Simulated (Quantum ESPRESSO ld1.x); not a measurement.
Values are calculated unless marked as measured or tabulated.
Po II, 83 electrons, occupied as [Xe] 4f14 5d9 6s2 6p3 6d1 (not the ground configuration). Level of theory: scalar-relativistic Kohn-Sham, OLYP, spin-unpolarised, spherical densities, point nucleus (ld1.x of Quantum ESPRESSO 7.5).

X-ray form factor f0, the Fourier transform of the density (f0(0) = 83):

| sin(theta)/lambda (1/angstrom) | f0 (electrons) |
|---|---|
| 0.05 | 81.658 |
| 0.1 | 78.493 |
| 0.15 | 74.627 |
| 0.2 | 70.604 |
| 0.25 | 66.691 |
| 0.3 | 62.992 |
| 0.4 | 56.283 |
| 0.5 | 50.434 |
| 0.6 | 45.401 |
| 0.8 | 37.414 |
| 1 | 31.298 |
| 1.25 | 25.280 |
| 1.5 | 20.801 |
| 2 | 15.639 |

Timing: the calculation behind this took 2 s of wall time on one thread (processor not recorded).
